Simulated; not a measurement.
Input:

Input:
```yaml
crystal:
  periodic: [false, false, false]
  atoms:
    - {symbol: N, position_ang: [-0.00000000, -0.00000000, -0.61062679]}
    - {symbol: O, position_ang: [0.00000000, 0.00000000, 0.53429844]}
basis:
  gaussian:
    orbitals: def2-TZVP
hamiltonian:
  xc: b3lyp
  dispersion: d3bj
magnetization: {spin_polarized: true, initial_magnetization: 1}
phonons: {temperatures: {t_min: 298.15, t_max: 298.15, t_step: 100}}
```

Question: What final total energy does it print?

Answer: -129.94781 Eh (B3LYP-D3(BJ)/def2-TZVP). The basis has 62 functions.
